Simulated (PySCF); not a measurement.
Simulated outer-valence photoelectron spectrum of `[AsH2][SiH2]C#C`. Computed with EOM-IP-CCSD/aug-cc-pVDZ in PySCF, restricted Hartree–Fock reference, 16 core orbitals frozen, non-relativistic, gas phase, PBE0-D3(BJ)/def2-SVP geometry.

Each root has a Gaussian of 0.3 eV full width with its one-hole share as area; cross sections and vibrations are left out, and the highest printed point is 100.

ionisation energy (eV), intensity and a bar:
```
      9.2          3 #
      9.4         47 ##############
      9.6         63 ###################
      9.8          7 ##
     10.0          0 
     10.2          0 
     10.4         17 #####
     10.6         89 ###########################
     10.8        100 ##############################
     11.0         31 #########
     11.2          1 
     11.4          3 #
     11.6         44 #############
     11.8         64 ###################
     12.0          8 ##
     12.2          2 #
     12.4         37 ###########
     12.6         68 ####################
     12.8         28 ########
     13.0         73 ######################
     13.2         25 ########
     13.4          6 ##
     13.6         55 #################
     13.8         52 ################
     14.0          4 #
     14.2          0 
     14.4          0 
     14.6          0 
     14.8          0 
     15.0          0 
     15.2          0 
     15.4          0 
     15.6          0 
     15.8          0 
     16.0          0 
     16.2          0 
     16.4          0 
     16.6          0 
     16.8          1 
     17.0         28 ########
     17.2         67 ####################
     17.4         13 ####
     17.6          0
```

Task: Where are the maxima, and how many lines lie under the curve?

Result: 7 maxima, at 9.5, 10.7, 11.7, 12.6, 13.0, 13.7 and 17.2 eV, from 8 lines. At this width some lines have no maximum of their own.

Task: List the lines with their holes.

Result: 
```tsv
E (eV)	leading hole (HF orbital)	area	Koopmans (eV)
9.52	HOMO	0.96	9.81
10.62	HOMO-1	0.95	10.90
10.83	HOMO-2	0.95	11.00
11.73	HOMO-3	0.95	12.24
12.55	HOMO-4	0.94	13.36
13.01	HOMO-5	0.93	13.92
13.70	HOMO-6	0.93	15.14
17.17	HOMO-7	0.88	19.08
```

The widest gap, 3.47 eV, lies between 13.70 and 17.17 eV. Only orbitals with −ε under 21 eV, eight at most, were ionised, so the high end of the curve may lack lines.

Hardware: one thread, Arm Neoverse V1 (aarch64), no GPU, shared host. Cost: 4.8 min wall, 2.7 GiB resident at most.

Conformer computed: `[CH:1]#[C:2][SiH2:3][AsH2:4]`: H–As4–Si3–C2 -167°, H–As4–Si3–C2 -74°.

One conformer stands for the species.
